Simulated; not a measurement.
Values are calculated unless marked as measured or tabulated.
Effect of the nuclear size on the nobelium ion No+, [Rn] 5f14 7s1. Level of theory: Dirac Kohn-Sham, PBE, spin-unpolarised, spherical densities, finite nucleus; Fermi nuclear charge, rms radius 5.9 fm (a radial shooting solver on a logarithmic mesh with Libxc functionals). The rms radius is varied about that value; shifts are against it.

[
 {"rms radius (fm)": "5.2028", "total energy shift (eV)": "-216", "density at nucleus (e/bohr^3)": "1.588e+07", "1s1/2 shift (meV)": "-80700", "2s1/2 shift (meV)": "-15200", "5p1/2 shift (meV)": "-30.4", "6s1/2 shift (meV)": "-55.1", "6p1/2 shift (meV)": "-3.23", "7s1/2 shift (meV)": "-4.39", "7p1/2 (empty) shift (meV)": "0.559"},
 {"rms radius (fm)": "5.5391", "total energy shift (eV)": "-113", "density at nucleus (e/bohr^3)": "1.517e+07", "1s1/2 shift (meV)": "-42100", "2s1/2 shift (meV)": "-7940", "5p1/2 shift (meV)": "-15.9", "6s1/2 shift (meV)": "-28.7", "6p1/2 shift (meV)": "-1.69", "7s1/2 shift (meV)": "-2.29", "7p1/2 (empty) shift (meV)": "0.291"},
 {"rms radius (fm)": "5.8989", "total energy shift (eV)": "0", "density at nucleus (e/bohr^3)": "1.449e+07", "1s1/2 shift (meV)": "0.000", "2s1/2 shift (meV)": "0.000", "5p1/2 shift (meV)": "0.000", "6s1/2 shift (meV)": "0.000", "6p1/2 shift (meV)": "0.000", "7s1/2 shift (meV)": "0.000", "7p1/2 (empty) shift (meV)": "0.000"},
 {"rms radius (fm)": "6.2941", "total energy shift (eV)": "126", "density at nucleus (e/bohr^3)": "1.382e+07", "1s1/2 shift (meV)": "47100", "2s1/2 shift (meV)": "8880", "5p1/2 shift (meV)": "17.8", "6s1/2 shift (meV)": "32.1", "6p1/2 shift (meV)": "1.90", "7s1/2 shift (meV)": "2.56", "7p1/2 (empty) shift (meV)": "-0.325"},
 {"rms radius (fm)": "6.8663", "total energy shift (eV)": "312", "density at nucleus (e/bohr^3)": "1.297e+07", "1s1/2 shift (meV)": "117000", "2s1/2 shift (meV)": "22000", "5p1/2 shift (meV)": "44.3", "6s1/2 shift (meV)": "79.4", "6p1/2 shift (meV)": "4.73", "7s1/2 shift (meV)": "6.33", "7p1/2 (empty) shift (meV)": "-0.803"}
]

Slopes of the eigenvalues against <r^2> in GHz/fm^2, as finite differences over the two radii next to the reference (eigenvalue slopes, not the field-shift constants of lines): 1s1/2 2410000, 2s1/2 455000, 5p1/2 912, 6s1/2 1640, 6p1/2 97.1, 7s1/2 131, 7p1/2 (empty) -16.7.

Timing: 5 timed runs behind this took 0.17 s of wall time each, on one thread (processor not recorded).
